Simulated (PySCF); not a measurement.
Members of one series of related molecules.

All values: CAM-B3LYP/def2-SVPD (PySCF) at PBE0-D3(BJ)/def2-SVP geometries, gas phase, one conformer each. Core orbitals are frozen in the response; Δα² is half the sum of the squared differences of the principal polarisabilities. The calculation is non-relativistic, for bromine too.

(1) Rank by HOMO energy, highest first.
A. `NC1=CC(B(F)F)=CC=C1`
B. `c1(F)cc(ccc1)B(F)F`
C. `Bc1cccc(B(F)F)c1`
D. `FB(F)c1cccc(Br)c1`
E. `FB(F)c1cccc(Cl)c1`

(2) Rank by polarisability anisotropy Δα, lowest first.
A. `Nc1cccc(B(F)F)c1`
B. `FB(F)c1cccc(Br)c1`
C. `FB(F)C1=CC=CC(Cl)=C1`
D. `Bc1cccc(B(F)F)c1`
E. `FB(F)c1cccc(F)c1`

Answers

(1) A (-7.46 eV), D (-8.62 eV), E (-8.75 eV), B (-8.87 eV), C (-9.20 eV).

(2) E (7.34 Å³), A (8.67 Å³), C (8.96 Å³), D (9.48 Å³), B (9.79 Å³).

All values together:

```tsv
SMILES	formula	μ (D)	HOMO (eV)	LUMO (eV)	α (Å³)	Δα (Å³)	electrons	α per electron (Å³)	ΔSCF removal energy (eV)
FB(F)c1cccc(Cl)c1	C6H4BClF2	2.09	-8.75	-0.78	14.12	8.96	80	0.176	9.45
FB(F)c1cccc(F)c1	C6H4BF3	2.08	-8.87	-0.73	11.97	7.34	72	0.166	9.63
Nc1cccc(B(F)F)c1	C6H6BF2N	3.60	-7.46	-0.29	13.67	8.67	72	0.190	8.15
Bc1cccc(B(F)F)c1	C6H6B2F2	2.08	-9.20	-1.30	14.48	9.48	70	0.207	9.85
FB(F)c1cccc(Br)c1	C6H4BBrF2	2.07	-8.62	-0.79	15.29	9.79	98	0.156	9.33
```

By how much does the ΔSCF value exceed −ε(HOMO) over the species that have both?

By 0.65 to 0.76 eV, 0.70 eV on average, over 5 species.

Timing: 5 timed runs behind this (TDDFT CAM-B3LYP/def2-SVPD; inputs of 14 to 16 atoms) took 4 to 5.9 min of wall time each (median 4.5 min), on one thread of various Arm Neoverse processors. The hosts were shared with other jobs, which can slow a run.
